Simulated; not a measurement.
At45+, configuration [Kr] 4d4.

Method: non-relativistic Kohn-Sham, LB94 model potential, spin-polarised, spherical densities, point nucleus; open shells are filled with parallel spins first (spin-orbit coupling, left out, can overturn this in heavy ions); relativity is left out, which matters for an element this heavy; computed with a radial shooting solver on a logarithmic mesh with Libxc functionals.

Energy parts (eV):
| part | energy |
|---|---|
| kinetic | 542359.31 |
| electron-nucleus | -1193938.97 |
| Hartree | 117802.68 |
(The LB94 potential has no energy functional, so no total or exchange-correlation energy is given.)

Orbitals (lengths in bohr, moments of r in powers of bohr; r(max) is where P^2 peaks; r(90%) holds 90 % of the orbital's charge):
| orbital | occ. | eigenvalue (eV) | <r> | r(90%) | <1/r> | r(max) |
|---|---|---|---|---|---|---|
| 1s down | 1 | -87540.32 | 0.01779 | 0.0316 | 84.48 | 0.01182 |
| 1s up | 1 | -87540.04 | 0.01779 | 0.0316 | 84.48 | 0.01182 |
| 2s up | 1 | -16704.44 | 0.07462 | 0.114 | 19.97 | 0.06404 |
| 2s down | 1 | -16701.83 | 0.07461 | 0.114 | 19.97 | 0.06403 |
| 2p up | 3 | -16196.87 | 0.06297 | 0.102 | 20.02 | 0.04960 |
| 2p down | 3 | -16195.53 | 0.06296 | 0.101 | 20.03 | 0.04960 |
| 3s down | 1 | -5636.097 | 0.1847 | 0.268 | 7.905 | 0.1731 |
| 3s up | 1 | -5635.582 | 0.1846 | 0.268 | 7.911 | 0.1730 |
| 3p up | 3 | -5396.866 | 0.1753 | 0.260 | 7.872 | 0.1623 |
| 3p down | 3 | -5396.379 | 0.1753 | 0.260 | 7.865 | 0.1625 |
| 3d up | 5 | -4955.829 | 0.1522 | 0.234 | 7.797 | 0.1268 |
| 3d down | 5 | -4952.905 | 0.1524 | 0.234 | 7.791 | 0.1269 |
| 4s up | 1 | -2644.700 | 0.3666 | 0.516 | 3.914 | 0.3612 |
| 4s down | 1 | -2635.299 | 0.3664 | 0.516 | 3.918 | 0.3610 |
| 4p up | 3 | -2537.023 | 0.3623 | 0.515 | 3.868 | 0.3560 |
| 4p down | 3 | -2527.862 | 0.3621 | 0.515 | 3.875 | 0.3557 |
| 4d up | 4 | -2345.049 | 0.3492 | 0.507 | 3.777 | 0.3383 |
| 4d down | 0 | -2337.082 | 0.3487 | 0.507 | 3.789 | 0.3376 |
| 5s up | 0 | -1545.731 | 0.6165 | 0.852 | 2.330 | 0.6378 |
| 5s down | 0 | -1541.261 | 0.6174 | 0.854 | 2.326 | 0.6385 |
| 5p up | 0 | -1493.209 | 0.6179 | 0.859 | 2.301 | 0.6399 |
| 5p down | 0 | -1488.906 | 0.6189 | 0.861 | 2.298 | 0.6406 |

The highest occupied level is 4d up at -2345.0 eV. The spin density at the nucleus is -2.84 e/bohr^3 (1s 0.94, 2s -9.42, 3s 10.34, 4s -4.69). For comparison, the ionisation energy in NIST's Atomic Spectra Database is 2373 eV (theoretical). In exact Kohn-Sham theory the highest level is minus the ionisation energy, but local and semilocal functionals leave it too shallow, through self-interaction and a potential that decays too fast; potentials with the right tail come closer. The density falls to 0.001 e/bohr^3 at r = 0.96 bohr. The electron density at the nucleus is 4.426e+05 e/bohr^3. Spin moment in Bohr magnetons: 4. Summed over all electrons, <r^2> = 2.349 bohr^2, which gives a Langevin (diamagnetic) susceptibility term of -1.86 x 10^-6 cm^3/mol.

The run behind this took 0.25 s (wall time) on one thread (processor not recorded).
